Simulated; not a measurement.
Reaction (formal exchange of groups at a C–Si bond): `[AlH2][SiH2]C[SiH3]` + `C1[SiH2][SiH2]1` → `[SiH3]CC1[SiH2][SiH2]1` + `[AlH2][SiH3]`

Computed with an electronic-structure code on PBE0-D4/def2-TZVP structures; ΔE is electronic, products minus reactants. CCSD(T)/CBS is the MP2 limit (def2-TZVPP, def2-QZVPP) plus CCSD(T) − MP2 in def2-TZVPP, frozen cores. This one scheme is used for every species. Functionals use def2-TZVPP. Each species was taken in one conformer, which may not be the lowest.

`[AlH2][SiH2]C[SiH3]`:

Cartesian coordinates in Å:
```
Al -0.317 0.527 1.915
Si -0.761 1.277 -0.392
C 0.503 0.173 -1.302
Si 0.452 -1.434 -0.380
H -1.388 -0.242 2.804
H 1.060 1.003 2.560
H -2.115 0.941 -0.923
H -0.510 2.711 -0.715
H 1.499 0.614 -1.188
H 0.301 0.052 -2.368
H -0.854 -2.124 -0.509
H 1.563 -2.393 -0.614
H 0.569 -1.104 1.111
```

`C1[SiH2][SiH2]1`:

Z-matrix (Å, degrees):
```
C
Si 1 1.897
Si 1 1.897 2 72.6
H 1 1.088 2 117.1 3 112.0
H 1 1.088 2 117.1 3 -112.1
H 2 1.482 1 116.2 3 -111.6
H 2 1.482 1 116.2 3 111.6
H 3 1.482 1 116.2 2 111.6
H 3 1.482 1 116.2 2 -111.6
```

`[SiH3]CC1[SiH2][SiH2]1`:

Z-matrix (Å, degrees):
```
Si
C 1 1.879
H 1 1.489 2 109.8
H 1 1.489 2 109.7 3 118.7
H 1 1.489 2 111.8 3 -120.7
C 2 1.523 1 111.4 3 -60.1
H 2 1.096 1 108.2 3 61.9
H 2 1.096 1 109.3 3 176.7
Si 6 1.906 2 121.8 1 76.2
Si 6 1.907 2 122.8 1 164.7
H 6 1.093 2 113.0 1 -58.9
H 9 1.482 6 117.7 2 -127.5
H 9 1.483 6 114.8 2 9.7
H 10 1.483 6 115.0 2 -8.0
H 10 1.483 6 117.3 2 128.9
```

`[AlH2][SiH3]`:

Cartesian coordinates in Å:
```
Al 1.307 -0.508 0.123
Si -0.965 0.401 -0.094
H 2.589 0.425 0.025
H 1.508 -2.066 0.367
H -1.683 -0.249 -1.229
H -1.762 0.124 1.136
H -0.994 1.872 -0.327
```

Question: Is it downhill or uphill in electronic energy at CCSD(T)/CBS, and by how much? (An estimate is asked.)

Answer: Computed: Uphill: ΔE = +15.6 kcal/mol.

Question: What do these levels give: PBE-D4, PBE0-D4, ωB97M-V, B2PLYP, r2SCAN, PBE0, HF/def2-TZVPP, MP2/def2-TZVPP, SCS-MP2/def2-TZVPP, CCSD/def2-TZVPP, MP2/def2-QZVPP, SCS-MP2/def2-QZVPP? (Estimate.)

Answer: Computed: PBE-D4 16.7, PBE0-D4 16.9, ωB97M-V 16.8, B2PLYP 14.6, r2SCAN 17.7, PBE0 16.9, HF/def2-TZVPP 11.6, MP2/def2-TZVPP 15.5, SCS-MP2/def2-TZVPP 14.1, CCSD/def2-TZVPP 14.5, MP2/def2-QZVPP 15.8, SCS-MP2/def2-QZVPP 14.5 kcal/mol.

Largest T1 diagnostic among the species: 0.013.

In def2-TZVPP, CCSD(T) changes the Hartree–Fock value by +3.4 kcal/mol (the triples alone add +0.5 kcal/mol) and MP2 changes it by +3.9 kcal/mol.

Wall times of runs on species here (7 to 15 atoms): PBE-D4/def2-TZVPP single point (4 runs), 1.7 to 3.3 s each on 2 to 4 threads, plus one NVIDIA H100 GPU for one of the runs; CCSD(T)/def2-QZVPP single point, 3.9 s on one NVIDIA H100 GPU, with 2 threads; B97M-V/def2-TZVPP single point (2 runs), 4.4 to 6.5 s each on 2 threads; PBE0-D4/def2-TZVP relaxation (4 runs), 5.5 to 44 s each on 2 to 4 threads, plus one NVIDIA H100 GPU for one of the runs; MP2/def2-QZVPP single point (3 runs), 3.3 to 29 s each on 2 to 4 threads, plus one NVIDIA H100 GPU for one of the runs; PBE0-D4/def2-TZVP vibrational analysis (2 runs), 44 to 73 s each on 2 threads. They ran on various AMD EPYC and Arm Neoverse processors (where recorded). Some hosts and some GPUs were shared with other jobs. The program was a development build.
